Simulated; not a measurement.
Question: Successive ionisation energies (eV) of one element, from differences of total energies of ions in their ground configurations, starting at charge 44: 2176.9, 2255.0, 2334.1, 2414.2, 2495.3, 2876.5, 2951.4, 3026.8, 3102.8, 3179.4, 3256.5, 3406.2, 3486.2, 3566.8, 3647.9, 3963.7, 4041.4, 4119.3, 4197.3, 4660.9, 4746.8, 4983.3. All-electron calculation, Dirac Kohn-Sham, PBE, spin-unpolarised, spherical densities, finite nucleus; open shells fill j = l - 1/2 first; Fermi nuclear charge, rms radius 5.9048 fm. Program: a radial shooting solver on a logarithmic mesh with Libxc functionals. Which element is it?

Answer: Americium (Z = 95). The first species listed is Am44+ in [Kr] 4d10 4f5, the last Am65+ in [Ar] 3d10 4s2.

Time and hardware: 23 timed runs behind this took 0.06 to 0.1 s of wall time each (median 0.08 s), on one thread (processor not recorded).
